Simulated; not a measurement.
Reaction (formal exchange of groups at a B–Al bond): `C[BH][AlH][OH]` + `C=NO` → `C=NBC` + `[OH][AlH][OH]`

Isolated molecules relaxed with PBE0-D4/def2-TZVP; ΔE leaves out vibrations. CCSD(T)/CBS is the MP2 limit (def2-TZVPP, def2-QZVPP) plus CCSD(T) − MP2 in def2-TZVPP, frozen cores. This one scheme is used for every species. Functionals use def2-TZVPP. Each species was taken in one conformer, which may not be the lowest.

| level | ΔE (eV) |
| --- | --- |
| PBE0 | -4.61 |
| r2SCAN0 | -4.81 |
| LC-ωPBE | -4.63 |
| MP2/CBS(def2) | -5.00 |

What does CCSD(T)/CBS give? (Best estimate.)

The calculation gave: -4.76 eV. The listed levels differ from it by 0.15, -0.05, 0.13, -0.24 eV.

Largest T1 diagnostic among the species: 0.014.

At CCSD(T), def2-SVP lies +0.14 eV from the extrapolated value and def2-TZVPP +0.05 eV. From BLYP to BHLYP (50 % exact exchange), in def2-TZVPP and without D4, ΔE moves by −0.20 eV. Leaving LDA and LC-ωPBE aside and taking each functional with its dispersion term where it has one, the values, not all of them listed here, spread over 0.39 eV, from BHLYP-D4 to revPBE-D4. LDA lies −0.19 eV from PBE without D4.

CCSD(T)/CBS has its own doubt, a few kJ/mol and more with outer-core shells, so smaller differences from it don't rank the levels.

Wall-clock times of runs on species here (6 to 10 atoms): revPBE-D4/def2-TZVPP single point (4 runs), 0.35 to 1.9 s each on 2 to 4 threads; CCSD(T)/def2-QZVPP single point (2 runs), 23 to 72 s each on 4 threads. They ran on various Arm Neoverse and Intel Xeon processors. The hosts were shared, so the times are rough. The program was a development build.
